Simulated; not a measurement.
Calculated with an electronic-structure code (gas phase, PBE0-D4/def2-TZVP geometries, no zero-point term in ΔE). CCSD(T)/CBS adds triple-zeta CCSD(T) − MP2 to the extrapolated MP2 energy (def2 sets, frozen cores). This one scheme is used for every species. DFT in def2-TZVPP. B3LYP here is the variant with VWN-RPA as its local correlation; programs differ in this. Each species was taken in one conformer, which may not be the lowest.

`C#CCCS` + silanol → `[SiH3]OCCS` + acetylene  (substitution at a C–C bond)

`C#CCCS`:

Cartesian coordinates in Å:
```
C 1.575 -1.184 1.155
C 0.835 -0.872 0.264
C -0.065 -0.459 -0.799
C -0.621 0.947 -0.587
S -1.698 1.102 0.856
H 2.234 -1.474 1.939
H -0.892 -1.172 -0.873
H 0.474 -0.488 -1.754
H -1.248 1.222 -1.437
H 0.190 1.673 -0.522
H -0.784 0.705 1.757
```

`O[SiH3]`:

```xyz
6

O    -0.288    1.248    0.043
Si    0.035   -0.364    0.150
H    -0.131    1.681   -0.796
H    -0.788   -1.154   -0.806
H    -0.295   -0.754    1.540
H     1.468   -0.657   -0.130
```

`[SiH3]OCCS`:

Cartesian coordinates in Å:
```
Si -0.078 0.741 -2.241
O -0.498 0.599 -0.658
C 0.266 -0.144 0.268
C -0.401 -0.060 1.622
S 0.522 -0.933 2.906
H 1.261 1.380 -2.378
H -0.021 -0.597 -2.892
H -1.118 1.581 -2.877
H 1.289 0.248 0.337
H 0.335 -1.194 -0.047
H -1.426 -0.428 1.570
H -0.442 0.982 1.949
H 0.311 -2.175 2.440
```

`C#C`:

```xyz
4

C     0.499   -0.057   -0.326
C    -0.499    0.057    0.326
H     1.386   -0.158   -0.906
H    -1.386    0.158    0.906
```

| species | B3LYP-D4 energy (Eh) |
| --- | --- |
| `C#CCCS` | -554.26495 |
| `O[SiH3]` | -367.23038 |
| `[SiH3]OCCS` | -844.10453 |
| `C#C` | -77.36733 |

Problem. Work out ΔE.

Solution. ΔE = (-844.10453) + (-77.36733) − (-554.26495) − (-367.23038) = 0.02347 Eh = +14.7 kcal/mol. CCSD(T)/CBS gives +15.2 kcal/mol.

Largest T1 diagnostic among the species: 0.013.

Leaving LDA and LC-ωPBE aside and taking each functional with its dispersion term where it has one, the values, not all of them listed here, spread over 2.5 kcal/mol, from CAM-B3LYP-D4 to PBE-QIDH. LDA lies +1.0 kcal/mol from PBE without D4. At CCSD(T), def2-SVP lies −2.6 kcal/mol from the extrapolated value and def2-TZVPP −0.5 kcal/mol.

Wall-clock times of runs on species here (4 to 13 atoms): PBE0-D4/def2-TZVPP single point (4 runs), 0.4 to 4.9 s each on 2 to 4 threads; CAM-B3LYP-D4/def2-TZVPP single point (4 runs), 0.4 to 6 s each on 2 to 4 threads; B3LYP-D4/def2-TZVPP single point (4 runs), 0.45 to 8 s each on 2 to 4 threads; LC-wPBE/def2-TZVPP single point (2 runs), 2.4 to 4.1 s each on 4 threads; CCSD(T)/def2-TZVPP single point (4 runs), 1.1 s to 5.9 min each on 2 to 4 threads; PBE0-D4/def2-TZVP vibrational analysis (4 runs), 6 s to 4.7 min each on 2 to 4 threads. The processor wasn't recorded. The program was a development build.
